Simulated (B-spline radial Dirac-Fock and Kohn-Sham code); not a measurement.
**Binding energies of U³⁶⁺ at several levels of theory**

System: the U³⁶⁺ ion in the configuration [Kr] 4d10 4f10.

The density-functional columns are spherical, spin-unpolarised Dirac-Kohn-Sham results without Breit or QED terms: −ε is minus the orbital energy of the initial state and ΔSCF the difference of two total energies. The reference in the last column comes from Dirac-Fock (average of configuration) total-energy differences with a finite nucleus, the Breit interaction including its frequency dependence, and self-energy and vacuum-polarisation corrections. All numbers are from a B-spline atomic structure program, in eV; a selection of levels is shown. For the 1s level of heavy atoms much of the gap between ΔSCF and the reference is the Breit and QED part, -735.6 eV here; for other levels the error of the functional can be larger.

| level | LDA −ε | LDA ΔSCF | Dirac-Fock |
| --- | --- | --- | --- |
| 1s | 116838.2 | 117629.7 | 116896.9 |
| 2s | 22848.1 | 23016.9 | 23051.3 |
| 2p1/2 | 22109.2 | 22324.5 | 22239.1 |
| 2p3/2 | 18283.2 | 18454.7 | 18454.3 |
| 3s | 6684.5 | 6748.2 | 6814.4 |
| 3p1/2 | 6343.7 | 6411.6 | 6448.9 |
| 3p3/2 | 5457.1 | 5517.4 | 5563.4 |
| 3d3/2 | 4908.4 | 4978.3 | 4990.7 |
| 3d5/2 | 4727.9 | 4795.2 | 4813.2 |
| 4s | 2551.0 | 2585.4 | 2623.6 |
| 4p1/2 | 2396.1 | 2430.8 | 2457.7 |
| 4p3/2 | 2148.7 | 2180.8 | 2209.6 |
| 4d3/2 | 1899.9 | 1932.5 | 1944.6 |
| 4d5/2 | 1852.4 | 1884.4 | 1897.4 |
| 4f | 1523.9 | 1557.6 | 1556.5 |

Values without a named source are computed, but for edge energies of neutral atoms, which are taken from tables.
